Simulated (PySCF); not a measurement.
Members of one series of related molecules.

All values: PBE0/pcSseg-1 (PySCF) at GFN2-xTB geometries, gas phase, one conformer each.

(1) Rank by the highest IAO charge on any atom, highest value first.
A. `N#CC/C=C\C[SiH2][SiH3]`
B. `N#CC/C=C\C[SiH2]CF`
C. `Cl/C(=C\CC#N)C[SiH2]C`
D. `C[SiH2]NC/C=C\CC#N`

(2) Rank by the lowest IAO charge on any atom, lowest value first.
A. `C[SiH2]C[SiH2]/C=C\CC#N`
B. `N#CC/C=C\C[SiH2]CF`
C. `C[SiH2]NC/C=C\CC#N`

(3) Rank by LUMO energy, lowest first.
A. `N#CC/C=C\C[SiH2]CF`
B. `C[SiH2]CCCCC#N`
C. `N#CC/C=C\C[SiH2][SiH3]`
D. `[SiH2](C[SiH2]/C=C\CC#N)C`

Answers

(1) D (+0.898 e), C (+0.779 e), B (+0.758 e), A (+0.459 e).

(2) A (-0.824 e), C (-0.725 e), B (-0.541 e).

(3) D (-0.91 eV), C (-0.42 eV), A (-0.24 eV), B (0.66 eV).

All values together:

```
                     SMILES                           change     formula  μ (D)  HOMO (eV)  LUMO (eV)  lowest IAO charge (e)  highest IAO charge (e)  lowest Hirshfeld charge (e)  highest Hirshfeld charge (e)
          C[SiH2]C/C=C\CC#N                           parent    C6H11NSi   4.18      -7.31      -0.13             -0.718 (C)             +0.777 (Si)                   -0.233 (N)                   +0.354 (Si)
    C[SiH2]C[SiH2]/C=C\CC#N    SiH2 inserted into a C-C bond   C6H13NSi2   2.60      -7.98      -0.91             -0.824 (C)             +0.773 (Si)                   -0.249 (C)                   +0.346 (Si)
         C[SiH2]NC/C=C\CC#N     NH inserted into a Si-C bond   C6H12N2Si   3.21      -6.88      -0.31             -0.725 (C)             +0.898 (Si)                   -0.237 (N)                   +0.374 (Si)
     N#CC/C=C\C[SiH2][SiH3]                 C replaced by Si   C5H11NSi2   3.77      -7.48      -0.42             -0.528 (C)             +0.459 (Si)                   -0.235 (N)                   +0.254 (Si)
         N#CC/C=C\C[SiH2]CF             H on C replaced by F   C6H10FNSi   4.02      -7.51      -0.24             -0.541 (C)             +0.758 (Si)                   -0.229 (N)                   +0.347 (Si)
             C[SiH2]CCCCC#N  H2 added to a C-C multiple bond    C6H13NSi   4.28      -8.39       0.66             -0.716 (C)             +0.770 (Si)                   -0.235 (N)                   +0.351 (Si)
      C[SiH2]C/C(Cl)=C/CC#N            H on C replaced by Cl  C6H10ClNSi   4.75      -7.42      -0.47             -0.718 (C)             +0.779 (Si)                   -0.233 (N)                   +0.345 (Si)
C[SiH2][C@@H]1C=C[C@@H]1C#N    ring closed by a new C-C bond     C6H9NSi   3.66      -7.68      -0.29             -0.717 (C)             +0.758 (Si)                   -0.220 (N)                   +0.340 (Si)
```

Conformers: `[CH3:1][SiH2:2][CH2:3]/[CH:4]=[CH:5]\[CH2:6][C:7]#[N:8]` with C1–Si2–C3–C4 180°, Si2–C3–C4–C5 90°, C4–C5–C6–C7 -103°; `[CH3:1][SiH2:2][CH2:3][SiH2:4]/[CH:5]=[CH:6]\[CH2:7][C:8]#[N:9]` with C1–Si2–C3–Si4 174°, Si2–C3–Si4–C5 180°, C3–Si4–C5–C6 -72°, C5–C6–C7–C8 95°; `[CH3:1][SiH2:2][NH:3][CH2:4]/[CH:5]=[CH:6]\[CH2:7][C:8]#[N:9]` with C1–Si2–N3–C4 175°, Si2–N3–C4–C5 -149°, N3–C4–C5–C6 30°, C5–C6–C7–C8 -91°; `[N:1]#[C:2][CH2:3]/[CH:4]=[CH:5]\[CH2:6][SiH2:7][SiH3:8]` with C2–C3–C4–C5 -85°, C4–C5–C6–Si7 -91°, C5–C6–Si7–Si8 -55°; `[N:1]#[C:2][CH2:3]/[CH:4]=[CH:5]\[CH2:6][SiH2:7][CH2:8][F:9]` with C2–C3–C4–C5 116°, C4–C5–C6–Si7 -95°, C5–C6–Si7–C8 73°, C6–Si7–C8–F9 52°; `[CH3:1][SiH2:2][CH2:3][CH2:4][CH2:5][CH2:6][C:7]#[N:8]` with C1–Si2–C3–C4 180°, Si2–C3–C4–C5 -179°, C3–C4–C5–C6 -179°, C4–C5–C6–C7 -64°; `[CH3:1][SiH2:2][CH2:3]/[C:4]([Cl:5])=[CH:6]/[CH2:7][C:8]#[N:9]` with C1–Si2–C3–C4 -176°, Si2–C3–C4–Cl5 -71°, C4–C6–C7–C8 -106°; `[CH3:1][SiH2:2][C@@H:3]1[CH:4]=[CH:5][C@@H:6]1[C:7]#[N:8]` with C1–Si2–C3–C4 169°.

Question: Give the shifts from the parent, `C[SiH2]C/C=C\CC#N`.

Answer: 
```
                     SMILES  change in μ (D)  change in HOMO (eV)  change in LUMO (eV)
    C[SiH2]C[SiH2]/C=C\CC#N            -1.58                -0.67                -0.78
         C[SiH2]NC/C=C\CC#N            -0.97                +0.43                -0.18
     N#CC/C=C\C[SiH2][SiH3]            -0.41                -0.17                -0.29
         N#CC/C=C\C[SiH2]CF            -0.16                -0.20                -0.11
             C[SiH2]CCCCC#N            +0.10                -1.08                +0.79
      C[SiH2]C/C(Cl)=C/CC#N            +0.57                -0.11                -0.34
C[SiH2][C@@H]1C=C[C@@H]1C#N            -0.52                -0.37                -0.16
```

Timing: 8 timed runs behind this (PBE0/pcSseg-1 NMR shielding; inputs of 17 to 22 atoms) needed 17 to 43 s of wall time each (median 24 s), on one thread of AMD EPYC 9B45 or Arm Neoverse V2. The hosts were shared with other jobs, which can slow a run.
